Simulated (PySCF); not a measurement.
Al(H)(Me)2(PH3) (C2H10AlP), SMILES P.[CH3][AlH][CH3] (of its parts, which are bonded in the computed structure), neutral, multiplicity 1.

The structure is a stationary point at PBE-D3(BJ)/def2-SVP.

All values below come from PBE-D3(BJ)/def2-SVP (PySCF 2.14.0).

Frequencies are harmonic and unscaled.

Computed normal modes with their intensities:
```csv
mode,ν (cm⁻¹),IR (km/mol),moving atoms (share of kinetic energy)
1,70,1.2,"C 42 %, H 36 %, P 12 %, Al 10 %"
2,89,0.7,"H 55 %, C 21 %, Al 13 %, P 10 %"
3,100,0.0,H 98 %
4,112,0.0,H 99 %
5,120,0.3,"H 82 %, C 11 %"
6,155,1.0,"H 43 %, C 36 %, Al 19 %"
7,220,0.8,"P 41 %, Al 40 %, H 17 %"
8,286,24.6,"H 74 %, Al 15 %, P 9 %"
9,320,0.7,"H 81 %, P 15 %"
10,490,22.0,H 95 %
11,514,20.2,"H 75 %, C 20 %"
12,555,43.1,"C 43 %, H 38 %, Al 17 %"
13,573,0.0,"H 74 %, C 23 %"
14,640,14.6,"C 35 %, H 35 %, Al 30 %"
15,692,313.3,"H 72 %, C 18 %, Al 10 %"
16,713,65.3,"H 68 %, C 23 %, Al 9 %"
17,734,175.7,"H 73 %, Al 15 %, C 12 %"
18,960,44.9,H 92 %
19,1073,5.9,H 98 %
20,1075,10.2,H 98 %
21,1160,25.9,"H 79 %, C 21 %"
22,1162,5.5,"H 81 %, C 19 %"
23,1377,0.4,H 95 %
24,1381,0.5,H 95 %
25,1384,0.9,H 96 %
26,1388,1.1,H 96 %
27,1792,211.2,H 97 %
28,2367,39.4,H 98 %
29,2394,22.6,H 97 %
30,2401,21.3,H 97 %
31,2952,13.1,H 97 %
32,2953,6.6,H 97 %
33,3039,1.4,"H 91 %, C 9 %"
34,3039,18.1,"H 91 %, C 9 %"
35,3054,7.4,"H 91 %, C 9 %"
36,3054,19.8,"H 91 %, C 9 %"
```
